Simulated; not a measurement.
Reactions of C$_{2}$H$_{7}$AlS, SMILES `[CH3][AlH][CH2]S`.

Computed with an electronic-structure code on PBE0-D4/def2-TZVP structures; ΔE is electronic, products minus reactants. CCSD(T)/CBS adds triple-zeta CCSD(T) − MP2 to the extrapolated MP2 energy (def2 sets, frozen cores). This one scheme is used for every species, atoms too. Open shells (•) are unrestricted, without spin–orbit coupling. Spin–orbit coupling would lower the free atoms: a little for Al, C, S. For Br outer-core shells are correlated without core-valence functions, so the limit isn't a true one: a few kJ/mol of doubt a bond, and 10 to 20 or more in all where bonds break to atoms. Scalar relativity is left out up to krypton. Each species was taken in one conformer, which may not be the lowest. Close contacts that the SMILES don't draw, and that count in the energies: S···Al 2.50 Å in `[CH3][AlH][CH2]S`.

Question: Order these by ΔE at CCSD(T)/CBS, lowest first. (An estimate is asked.)
A. `[CH3][AlH][CH2]S` + HBr → `[CH3][AlH][CH2]Br` + H₂S
B. `[CH3][AlH][CH2]S` + `[SiH3]S` → `[CH3][AlH][S][SiH3]` + CH₃SH
C. `[CH3][AlH][CH2]S` → Al• + 2 C• + 7 H• + S•
D. `[CH3][AlH][CH2]S` + H–F → `[F][AlH][CH2]S` + CH₄
E. `[CH3][AlH][CH2]S` + `[SiH3]S` → `[SiH3]SCS` + `[CH3][AlH2]`
F. `[CH3][AlH][CH2]S` + H₂ → `[CH3][AlH2]` + CH₃SH
G. `[CH3][AlH][CH2]S` + `[NH2][AlH2]` → `[CH3][AlH][NH][AlH2]` + CH₃SH

Answer: D (-1.79 eV), B (-1.17 eV), G (-0.84 eV), F (+0.04 eV), A (+0.22 eV), E (+0.75 eV), C (+38.39 eV).

Largest T1 diagnostic: 0.018, for Al•.

Wall times of runs on species here (2 to 11 atoms): PBE0-D4/def2-TZVP relaxation (15 runs), 0.15 to 70 s each; PBE0-D4/def2-TZVP vibrational analysis (13 runs), 0.15 s to 3.6 min each. They ran on 2 to 4 threads of various AMD EPYC, Arm Neoverse and Intel Xeon processors (where recorded). Some hosts were shared, and the program was a development build.
